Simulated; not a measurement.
Relaxation of C2H7AlN (11 atoms, charge 1, multiplicity 1), to a largest force component of 0.02 eV/Å in at most 40 steps.

Level of theory: RKS BLYP/STO-3G.

```xyz
11
Properties=species:S:1:pos:R:3
C 0.067 1.453 0.647
N -0.705 0.431 0.585
C -0.827 -0.436 -0.513
Al 1.061 -1.378 -0.555
H 0.574 1.803 -0.244
H 0.164 2.019 1.560
H -1.192 0.144 1.436
H -1.733 -1.043 -0.449
H -0.848 0.126 -1.457
H 1.429 -2.735 -1.161
H 2.010 -0.384 0.150
```

Q: Where does it end, and by what steps?

A: The run converged. Limits of this set-up: minimal basis. After 18 steps the energy has fallen by 0.779 eV; H11 moved furthest, 1.19 Å.

```tsv
step	energy less start (eV)	largest force component (eV/Å)	accepted
0	0.0000	3.139	yes
1	-0.5668	1.287	yes
2	-0.6592	0.712	yes
3	-0.6909	0.667	yes
4	-0.7291	0.235	yes
5	-0.7448	0.426	yes
6	-0.7555	0.190	yes
7	-0.7613	0.222	yes
8	-0.7589	0.303	no
9	-0.7681	0.069	yes
10	-0.7720	0.047	yes
11	-0.7747	0.101	yes
12	-0.7756	0.109	yes
13	-0.7772	0.066	yes
14	-0.7782	0.037	yes
15	-0.7783	0.054	yes
16	-0.7788	0.030	yes
17	-0.7789	0.024	yes
18	-0.7789	0.011	yes
```

```xyz
11
Properties=species:S:1:pos:R:3
C -0.255 1.834 0.587
N -0.505 0.518 0.650
C -0.500 -0.489 -0.482
Al 1.117 -1.668 -0.566
H -0.074 2.307 -0.406
H -0.227 2.436 1.524
H -0.684 0.122 1.628
H -1.407 -1.119 -0.318
H -0.636 0.093 -1.421
H 1.109 -2.543 -1.790
H 2.062 -1.493 0.592
```

Run time: 30 s on 1 thread of Arm Neoverse V1, with other jobs on the host, peak memory 0.11 GiB.
